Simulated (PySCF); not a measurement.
Computed structure and properties of Ac(OCH3)3

System: Ac(OCH3)3 (singlet); start: displaced along the imaginary mode (C3). Method: PySCF 2.14.0, RKS B3LYP, Ac Stuttgart RSC 1997 with ECP60, O def2-SVP, C def2-SVP, H def2-SVP; non-relativistic Hamiltonian with scalar-relativistic core potentials where named; density fitting; no spin-orbit coupling.

Input of the relaxation:

```python
mol = gto.M(atom='''
Ac    -0.00000     0.00000    -0.00143
O      2.26248     0.00229     0.00131
C      3.65319    -0.00091     0.00579
H      4.07214     0.30265    -1.00579
H      4.06934     0.72613     0.77350
H      4.07067    -1.02921     0.25000
O     -1.13322     1.95822     0.00131
C     -1.82581     3.16421     0.00579
H     -2.29817     3.37525    -1.00579
H     -2.66352     3.16109     0.77350
H     -1.14401     4.03991     0.25000
O     -1.12926    -1.96050     0.00131
C     -1.82738    -3.16330     0.00579
H     -1.77397    -3.67790    -1.00579
H     -1.40582    -3.88722     0.77350
H     -2.92666    -3.01070     0.25000''',
    basis={'Ac': 'Stuttgart RSC 1997', 'O': 'def2-SVP', 'C': 'def2-SVP', 'H': 'def2-SVP'},
    ecp={'Ac': 'Stuttgart RSC 1997'},
    charge=0, spin=0)
mf = dft.RKS(mol, xc='B3LYP')
mf.grids.atom_grid = (50, 194)  # f atoms: unpruned, at least (60, 302)
mf = mf.density_fit()  # fitting sets: Ac AutoAux, O def2-universal-JKFIT, C def2-universal-JKFIT, H def2-universal-JKFIT
mf.conv_tol = 1e-08; mf.max_cycle = 55
mf.kernel(dm0)  # dm0: converged density of the start geometry
# quasi-Newton relaxation in Cartesian coordinates to a largest gradient under 0.00045 Eh/bohr, steps kept in the point group
```

Run from Python with OMP_NUM_THREADS=4; the lines above give its settings. Where DIIS fails, smearing, a level shift and second-order steps follow.
It took 58 s on 4 threads of Intel(R) Xeon(R) 6975P-C (Granite Rapids), with other jobs on the host, from the converged density of the start.

Course of the relaxation:

| step | energy above end (eV) | largest force component within the symmetry (eV/Å) |
| --- | --- | --- |
| 0 | 0.1009 | 0.742 |
| 1 | 0.0011 | 0.131 |
| 2 | 0.0000 | 0.032 |
| 3 | 0.0000 | 0.003 |

Relaxed geometry (C3):

```xyz
16

Ac    0.0000    0.0000   -0.0067
O     2.2626    0.0026   -0.0003
C     3.6534   -0.0006    0.0062
H     4.0742    0.2948   -0.9772
H     4.0689    0.7063    0.7539
H     4.0695   -1.0016    0.2440
O    -1.1335    1.9582   -0.0003
C    -1.8262    3.1642    0.0062
H    -2.2923    3.3810   -0.9772
H    -2.6461    3.1706    0.7539
H    -1.1674    4.0251    0.2440
O    -1.1291   -1.9608   -0.0003
C    -1.8272   -3.1636    0.0062
H    -1.7818   -3.6757   -0.9772
H    -1.4228   -3.8769    0.7539
H    -2.9021   -3.0235    0.2440
```

```csv
contact,Å
Ac1–O2 (OCH3),2.263
Ac1–O7 (OCH3),2.263
Ac1–O12 (OCH3),2.263
```

On the finer grid (75, 302):

| Quantity | Value |
| --- | --- |
| HOMO | -6.54 eV |
| LUMO | -1.75 eV |
| Dipole about the centre of mass | 0.04 D |
| Set of Mulliken populations of Ac1 outside the core potential | s 4.12, p 12.17, d 11.11, f 0.47 |
| D3(BJ) dispersion energy (not in the energies) | -0.506 eV |

```tsv
atom	Mulliken (e)	Löwdin (e)	spin (e)
Ac1	1.13	0.50	0.00
O2	-0.58	-0.30	0.00
C3	0.22	0.09	0.00
H4	0.00	0.01	0.00
H5	0.00	0.01	0.00
H6	0.00	0.01	0.00
O7	-0.58	-0.30	0.00
C8	0.22	0.09	0.00
H9	0.00	0.01	0.00
H10	0.00	0.01	0.00
H11	0.00	0.01	0.00
O12	-0.58	-0.30	0.00
C13	0.22	0.09	0.00
H14	0.00	0.01	0.00
H15	0.00	0.01	0.00
H16	0.00	0.01	0.00
```

No frequency check is given for this geometry.

Taking off one OCH3 (charge -1, singlet; the rest: singlet) in vacuum, both parts rigid, costs 9.31 eV; the small basis without counterpoise inflates it. Most of it is the attraction of opposite charges; other ways to part are cheaper, and one spin state was tried for the rest.

One start shape was tried, so this needn't be the lowest isomer.
